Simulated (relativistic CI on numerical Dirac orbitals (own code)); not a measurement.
Hs²⁵⁺: q coefficients and field-shift factors

Method of calculation: Dirac-Coulomb-Breit CI, separate exchange-only KLI orbitals for each configuration, derivatives by finite differences, unscaled Slater integrals, QED left out (own radial code, finite nucleus).

Configuration list (outside the closed core [Xe] 4f14 5d10): 5f³6s², 5f⁵, 5f⁴6s, 5f6s²6p², 5f²6s²6p, 5f6s²6d², 5f²6s²6d, 5f6s²6p6d. Levels of other configurations are missing.

With x = (α/α₀)² − 1 an excitation energy changes as ω = ω₀ + qx; K = 2q/ω₀ is the relative enhancement. Terms are leading LS components, so labels can repeat. The field-shift factor is F = δν/δ⟨r²⟩ for the transition from the lowest level.

Lowest level 5f³6s² ⁴I°9/2.

```csv
Level,ω₀ (cm⁻¹),q (cm⁻¹),K,F (GHz/fm²)
5f³6s² ²D°3/2,26444.2,-4549,-0.344,5.07
5f⁴6s ⁶I7/2,27865.1,1.145e+06,82.2,-6800
5f⁴6s ⁶I9/2,40708.8,1.153e+06,56.7,-6830
5f³6s² ⁴G°5/2,42023.2,49910,2.38,-254
5f³6s² ⁴I°11/2,42201.6,43960,2.08,4.39
5f⁴6s ⁴F3/2,56162.1,1.143e+06,40.7,-6820
5f³6s² ²G°9/2,57553.0,41320,1.44,-0.784
5f⁴6s ⁴F5/2,60109.5,1.147e+06,38.2,-6830
5f³6s² ⁴I°13/2,64341.6,53330,1.66,-15.3
5f³6s² ⁴F°5/2,66342.1,49980,1.51,-34.9
5f³6s² ⁴S°3/2,66377.8,41690,1.26,-6.08
5f⁴6s ⁶I11/2,67588.8,1.184e+06,35,-6780
5f³6s² ²G°7/2,68294.9,46880,1.37,-20.5
```

At this charge transitions that keep the count of f electrons are usually good to a few per cent. Terms inside the open d or f shell come out 10 to 20 % too wide with unscaled integrals. Levels that differ in their count of f electrons can be misplaced by several ten thousand cm⁻¹, since the correlation energy of f electrons is missing or only estimated; rates across such gaps can be off by orders of magnitude.
